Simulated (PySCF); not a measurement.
# Relativistic effects on the NMR shieldings of SMILES [O+]#[C-]->[W](<-[C-]#[O+])(<-[C-]#[O+])(<-[C-]#[O+])(<-[C-]#[O+])<-[C-]#[O+], C6O6W

Bonds: W1-C2 2.010 Å, W1-C4 2.010 Å, W1-C6 2.011 Å, W1-C8 2.010 Å, W1-C10 2.010 Å, W1-C12 2.010 Å, C2-O3 1.137 Å, C4-O5 1.137 Å, C6-O7 1.137 Å, C8-O9 1.137 Å, C10-O11 1.137 Å, C12-O13 1.137 Å.

Calculated values (PySCF 2.14 with density-fitted X2C routines): GIAO shieldings, PBE/x2c-SVPall-2c (x2c-SVPall-2c with s functions decontracted on W), IEF-PCM dichloromethane, finite nuclei, GFN2-xTB geometry. The geometry comes from tight binding, so the shape of the complex may be an artefact.

Equivalent atoms are averaged.

Isotropic shieldings, scalar-relativistic X2C:
```
              atoms  σ (ppm)
                 W1     5366
O3/O5/O7/O9/O11/O13    -15.6
C2/C4/C6/C8/C10/C12      8.1
```

Q: What does spin–orbit coupling add to each value?

A: 
```json
{"atoms": "W1", "place against the nearest atom past Zn": "itself", "spin change": "+3690", "σ, full (ppm)": "9056"}
{"atoms": "O3/O5/O7/O9/O11/O13", "place against the nearest atom past Zn": "2 bonds away", "spin change": "-2.7", "σ, full (ppm)": "-18.3"}
{"atoms": "C2/C4/C6/C8/C10/C12", "place against the nearest atom past Zn": "bonded", "spin change": "+13.4", "σ, full (ppm)": "21.6"}
```

Spin change: spin–orbit X2C less spin-free X2C; at a heavy nucleus it also holds the spin-dependent field terms, which shield all compounds of the element alike (a few ppm at F already). At C2/C4/C6/C8/C10/C12 (bonded): shielded by 13.4 ppm, so its chemical shift falls against a spin-free estimate.

Q: How much does spin–orbit coupling lower the total energy, and what happens to the HOMO–LUMO gap?

A: With screened-nuclear spin–orbit coupling the energy falls by 321.4 eV, nearly all of it in the cores of the heavy atoms; the gap goes from 3.78 to 3.65 eV.

Cost: of two timed runs behind this (inputs of 13 atoms), the shorter took 63 s of wall time and the longer 2.4 min, on one thread of Arm Neoverse V2. The hosts were shared with other jobs, which can slow a run.
